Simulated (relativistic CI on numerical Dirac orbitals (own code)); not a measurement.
Energy levels of Po I

Computed by Dirac-Coulomb-Breit CI, separate exchange-only KLI orbitals for each configuration, model QED (radiative potential, 1s self-energy scaled to tabulated hydrogen-like ionisation energies), valence Slater integrals scaled by 0.85, configuration energies shifted to the measured levels that pair with them (semi-empirical) (own radial code, finite nucleus).

CI space (outside the closed core [Xe] 4f14 5d10): 6s2.6p4, 6s2.6p3.7s, 6s2.6p3.6d, 6s2.6p3.8s, 6s.6p5, 6s2.6p3.7p, 6s2.6p3.8p, 6s2.6p3.7d, 6s2.6p2.6d2, 6s2.6p3.5f, 6s2.6p3.8d, 6s2.6p3.6f, 6s2.6p3.5g, 6s2.6p3.7f, 6s2.6p3.8f. Levels of other configurations are missing.

The lowest level is 6s2.6p4 3P_2, with 80 % of that term; Hund's rules for 6s2.6p4 give 3P with J = 2, in agreement.

```tsv
No.	Configuration	Term	J	E (eV)	%	Landé g	jj configuration (%)
1	6s2.6p4	3P	2	0.0000	80	1.401	6p3/2^2 (97)
2	6s2.6p4	3P	0	0.9437	56		6p3/2^2 (93)
3	6s2.6p4	3P	1	2.1286	99	1.502	6p1/2 6p3/2^3 (99)
4	6s2.6p4	1D	2	2.8234	80	1.100	6p1/2 6p3/2^3 (97)
5	6s2.6p3.7s	5S°	2	4.8182	56	1.721	6p3/2 7s (88)
6	6s2.6p3.7s	3S°	1	5.0862	46	1.419	6p3/2 7s (90)
7	6s2.6p4	1S	0	5.6914	55		6p3/2^4 (93)
8	6s2.6p3.7p‡	5P	1	6.0138	37	1.691	6p3/2 7p1/2 (87)
9	6s2.6p3.7p‡	5P	2	6.0271	40	1.465	6p3/2 7p1/2 (82)
10	6s2.6p3.7p‡	5P	3	6.1584	54	1.472	6p3/2 7p3/2 (89)
11	6s2.6p3.7p‡	3P	1	6.1941	45	1.615	6p3/2 7p3/2 (87)
12	6s2.6p3.7p‡	3P	2	6.2670	53	1.365	6p3/2 7p3/2 (82)
13	6s2.6p3.7p‡	3P	0	6.3804	79		6p3/2 7p3/2 (85)
14	6s2.6p3.6d‡	3D°	2	6.4203	34	1.146	6p3/2 6d3/2 (87)
15	6s2.6p3.6d‡	5D°	3	6.4401	51	1.330	6p3/2 6d3/2 (54)
16	6s2.6p3.6d‡	5D°	4	6.4488	55	1.357	6p3/2 6d5/2 (88)
17	6s2.6p3.6d‡	5D°	1	6.4861	52	1.295	6p3/2 6d3/2 (84)
18	6s2.6p3.6d‡	5D°	0	6.5158	57		6p3/2 6d3/2 (87)
19	6s2.6p3.6d‡	3D°	2	6.5352	38	1.289	6p3/2 6d5/2 (88)
20	6s2.6p3.6d‡	3D°	1	6.6798	45	0.974	6p3/2 6d5/2 (67)
21	6s2.6p3.6d‡	3D°	3	6.7259	52	1.182	6p3/2 6d5/2 (51)
22	6s2.6p3.8s‡	5S°	2	6.8337	49	1.683	6p3/2 8s (80)
23	6s2.6p3.8s‡	3S°	1	6.9517	39	1.297	6p3/2 8s (67)
24	6s2.6p3.7s	3D°	2	6.9939	37	1.474	6p1/2 6p3/2^2 7s (79)
25	6s2.6p3.7s	3D°	1	7.1662	43	1.160	6p1/2 6p3/2^2 7s (77)
26	6s2.6p3.8p‡	5P	1	7.2507	37	1.698	6p3/2 8p1/2 (87)
27	6s2.6p3.8p‡	5P	2	7.2565	42	1.474	6p3/2 8p1/2 (81)
28	6s2.6p3.8p‡	5P	3	7.2992	54	1.470	6p3/2 8p3/2 (89)
29	6s2.6p3.8p‡	3P	1	7.3092	46	1.609	6p3/2 8p3/2 (87)
30	6s2.6p3.8p‡	3P	2	7.3441	55	1.359	6p3/2 8p3/2 (80)
31	6s2.6p3.7d‡	3D°	2	7.3441	37	1.130	6p3/2 7d3/2 (82)
32	6s2.6p3.7d‡	5D°	3	7.3529	49	1.325	6p3/2 7d3/2 (54)
33	6s2.6p3.7d‡	5D°	4	7.3581	53	1.353	6p3/2 7d5/2 (87)
34	6s2.6p3.7d‡	5D°	0	7.3848	55		6p3/2 7d3/2 (88)
35	6s2.6p3.7d‡	5D°	1	7.3861	53	1.354	6p3/2 7d3/2 (76)
36	6s2.6p3.7d‡	3D°	2	7.3942	36	1.305	6p3/2 7d5/2 (84)
37	6s2.6p3.8p‡	3P	0	7.3989	78		6p3/2 8p3/2 (87)
38	6s2.6p3.5f‡	5F	4	7.4372	46	1.252	6p3/2 5f7/2 (84)
39	6s2.6p3.5f‡	3F	3	7.4374	44	1.040	6p3/2 5f5/2 (84)
40	6s2.6p3.5f‡	3F	3	7.4419	36	1.178	6p3/2 5f7/2 (84)
41	6s2.6p3.5f‡	3F	2	7.4425	44	0.869	6p3/2 5f5/2 (85)
42	6s2.6p3.5f‡	5F	5	7.4463	54	1.282	6p3/2 5f7/2 (89)
43	6s2.6p3.5f‡	3F	4	7.4470	46	1.120	6p3/2 5f5/2 (84)
44	6s2.6p3.5f‡	5F	1	7.4512	54	0.295	6p3/2 5f5/2 (89)
45	6s2.6p3.5f‡	3F	2	7.4518	36	0.964	6p3/2 5f7/2 (85)
```

Energies count from the lowest computed level; ° marks odd parity. Filled j subshells are mostly left out of the jj labels. ‡ marks configurations that were not tied to measured data.

The mean weight of the leading LS term, summed over parents, in these 45 levels is 51 %, and that of the leading jj configuration (from the same eigenvectors) 83 %, so jj coupling describes them better and the LS labels are nominal.

Configurations whose levels could be paired with our table of measured levels were shifted onto them, all but the ground configuration, by the median error of their levels; single terms can still be off by 1,000 to 2,000 cm⁻¹ or more, and rates follow the energies as ν³ (E1, M1) or ν⁵ (E2). The others borrow a shift and can be off by several thousand cm⁻¹ or more. The fine structure of a lone outer electron comes out too small, for d and f at times inverted, and misplaced configurations move strength between like terms. 4 of the 5 excited levels that our extract of the measured tables holds in this range could be paired (the sources list more); they are missed by 437 cm⁻¹ on average and 1093 at most, after the shifts were fitted to these levels, and levels without a partner can miss by more. Some levels of the ground configuration have no partner and can miss by 10 % or more.

LS names give the leading component of a level, which can be under half, so a name can repeat, a term be missing and a line seem to break the LS rules.

Cost: the calculation behind this took 2.8 s on one thread (processor not recorded).
